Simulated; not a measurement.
Results of a calculation; reference values are marked as such.
Question: The mean radii <r> (bohr) of the occupied orbitals of an atom or ion are listed with their occupations. Level of theory: Dirac Kohn-Sham, BLYP, spin-unpolarised, spherical densities, finite nucleus; Fermi nuclear charge, rms radius of each element as measured or else 0.836 A^(1/3) + 0.57 fm (a radial shooting solver on a logarithmic mesh with Libxc functionals).

| orbital | occ. | <r> |
|---|---|---|
| 1s1/2 | 2 | 0.01388 |
| 2s1/2 | 2 | 0.05748 |
| 2p1/2 | 2 | 0.04658 |
| 2p3/2 | 4 | 0.05666 |
| 3s1/2 | 2 | 0.1494 |
| 3p1/2 | 2 | 0.1403 |
| 3p3/2 | 4 | 0.1584 |
| 3d3/2 | 4 | 0.1366 |
| 3d5/2 | 6 | 0.1420 |
| 4s1/2 | 2 | 0.3227 |
| 4p1/2 | 2 | 0.3206 |
| 4p3/2 | 4 | 0.3548 |
| 4d3/2 | 4 | 0.3497 |
| 4d5/2 | 6 | 0.3597 |
| 4f5/2 | 6 | 0.3432 |
| 4f7/2 | 8 | 0.3478 |

Name the element and its charge. Open shells, if any, fill j = l - 1/2 first.

Answer: Z = 91, protactinium, charge +31: Pa31+ in [Kr] 4d10 4f14. The 1s radius gives Z: for a bare nucleus <r> = (2 gamma + 1)/(2Z) with gamma = sqrt(1 - (Z/c)^2), 0.01371 bohr for Z = 91, and screening makes it slightly larger (0.01388 here). The occupations add up to 60, and the charge is Z minus that.

The calculation behind this took 0.13 s (wall time) on one thread (processor not recorded).
